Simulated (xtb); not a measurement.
hydrogen fluoride, charge +1, doublet, at a GFN2-xTB geometry (a state made from the parent by changing its charge; the spin is typed, not shown lowest), atoms displaced at random by about 0.06 Å a coordinate; GFN2-xTB (xtb 6.7.1).

A correct input:

xtb was given this input:
```
$ xtb mol.xyz --gfn 2 --chrg 1 --uhf 1 --opt --json

# file mol.xyz
2

F     -0.00275058     0.06896858    -0.07085957
H      0.07960671     0.05168982     0.92651890
```

It converges to -4.47308 Eh.

Edit:
```diff
-$ xtb mol.xyz --gfn 2 --chrg 1 --uhf 1 --opt --json
+$ xtb mol.xyz --gfn 3 --chrg 1 --uhf 1 --opt --json
```

Task: Predict the outcome of the edited job.

Result: --gfn 3 names no method. The program accepts it and gives the same energy as the correct input, -4.47308 Eh, so here the slip does no harm.

Edit:
```diff
-$ xtb mol.xyz --gfn 2 --chrg 1 --uhf 1 --opt --json
+$ xtb mol.xyz --gfn 2 --chrg 1 --uhf 1 --opt --gnf2 --json
```

Task: Predict the outcome of the edited job.

Result: An option is misspelt. The program ignores the option; the run is otherwise unchanged.

Edit:
```diff
-$ xtb mol.xyz --gfn 2 --chrg 1 --uhf 1 --opt --json
+$ xtb mol.xyz --gfn 2 --chrg 1 --uhf 1 --opt --iterations 3 --json
```

Task: What does the program do after this edit?

Result: --iterations 3 is too few SCF cycles. The run doesn't converge: `-1- scf: Self consistent charge iterator did not converge`.
